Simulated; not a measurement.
```yaml
crystal:
  periodic: [false, false, false]
  atoms:
    - {symbol: C, position_ang: [-2.114499, -0.008098, -0.135949]}
    - {symbol: C, position_ang: [-0.976349, -0.100571, 0.275580]}
    - {symbol: B, position_ang: [0.447191, -0.196165, 0.720684]}
    - {symbol: Zn, position_ang: [1.984543, 0.220159, -0.615824]}
    - {symbol: H, position_ang: [-3.118410, 0.069466, -0.485020]}
    - {symbol: H, position_ang: [0.643516, -0.517005, 1.858569]}
    - {symbol: h, position_ang: [3.134008, 0.532205, -1.618039]}
basis:
  gaussian: {orbitals: def2-SVP, fitting: {mean_field: def2-universal-jkfit}}
hamiltonian: {xc: {name: LC-wPBE}}
output: {forces: true}
```

```sh
$ dft run in.yaml --threads 2 --pin off --events-out ev --progress --plain --max-ram 4352MiB
```

It prints (some lines left out):

```
Error: YAML parse error: error: line 10 column 16: `h` is not an element symbol (H … Og, case-exact)
  --> <input>:10:16
   |
 8 |     - {symbol: H, position_ang: [-3.118410, 0.069466, -0.485020]}
 9 |     - {symbol: H, position_ang: [0.643516, -0.517005, 1.858569]}
10 |     - {symbol: h, position_ang: [3.134008, 0.532205, -1.618039]}
   |                ^ `h` is not an element symbol (H … Og, case-exact)
11 | basis:
12 |   gaussian: {orbitals: def2-SVP, fitting: {mean_field: def2-universal-jkfit}}
   |
```

In this input an element symbol is wrong. The program refused the input.
